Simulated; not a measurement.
A nudged elastic band was laid between two geometries of C$_{2}$H$_{5}$NSi (9 atoms, charge 0, multiplicity 1).

The calculation used an electronic-structure code, RKS PBE0-D4/def2-SVP.

```
movable images  : 9
climbing image  : yes
spring          : 50.0 eV/Å²
optimiser       : quadratic models (default)
start path      : IDPP
force threshold : 0.05 eV/Å
iteration limit : 60
end points      : relaxed
```

Image 0:

```xyz
9
Properties=species:S:1:pos:R:3
N 0.056 2.309 -0.805
C 0.022 1.052 -0.359
C -0.022 -0.089 0.084
Si -0.078 -1.781 0.741
H 0.972 2.733 -0.913
H -0.597 2.554 -1.541
H 1.310 -2.320 0.864
H -0.855 -2.668 -0.179
H -0.721 -1.836 2.090
```

Image 10:

```xyz
9
Properties=species:S:1:pos:R:3
N 0.164 2.180 -1.098
C 0.077 0.988 -0.504
C 0.007 -0.124 0.004
Si -0.087 -1.776 0.752
H 0.950 2.765 -0.839
H -0.701 2.692 -1.229
H 1.294 -2.309 0.958
H -0.835 -2.717 -0.137
H -0.780 -1.746 2.077
```

Problem. What changes between the two ends?

Solution. No bond is made or broken. The height of N1 over the plane of its neighbours goes from 0.23 to -0.23 Å.

Problem. What energy profile does the band end with?

Solution. It converged. The highest image is number 5 of 0 to 10, 0.015 eV above the ends, which have the same energy within 2 meV. Another band between the same ends (9 images) ends at a top of the same energy, where a vibrational analysis finds 1 clearly imaginary mode.

| image | path coordinate (Å) | energy (eV) | height of N1 over the plane of its neighbours (Å) |
| --- | --- | --- | --- |
| 0 | 0.00 | 0.000 | 0.23 |
| 1 | 0.07 | 0.000 | 0.23 |
| 2 | 0.15 | 0.001 | 0.20 |
| 3 | 0.22 | 0.006 | 0.14 |
| 4 | 0.29 | 0.012 | 0.07 |
| 5 | 0.37 | 0.015 | 0.00 |
| 6 | 0.44 | 0.013 | -0.07 |
| 7 | 0.51 | 0.006 | -0.14 |
| 8 | 0.58 | 0.001 | -0.20 |
| 9 | 0.65 | 0.000 | -0.23 |
| 10 | 0.73 | 0.000 | -0.23 |

Problem. What is the geometry of the highest image?

Solution. 
```xyz
9
Properties=species:S:1:pos:R:3
N 0.126 2.231 -0.950
C 0.056 1.014 -0.432
C -0.005 -0.112 0.048
Si -0.087 -1.781 0.755
H 0.978 2.772 -0.893
H -0.670 2.648 -1.411
H 1.297 -2.321 0.924
H -0.848 -2.698 -0.149
H -0.757 -1.798 2.092
```

The band took 4 iterations and of the order of 3 core-minutes.

Time of the run: 3.3 min on 1 thread of Intel(R) Xeon(R) Processor @ 2.70GHz (shared host), peak memory 0.17 GiB.
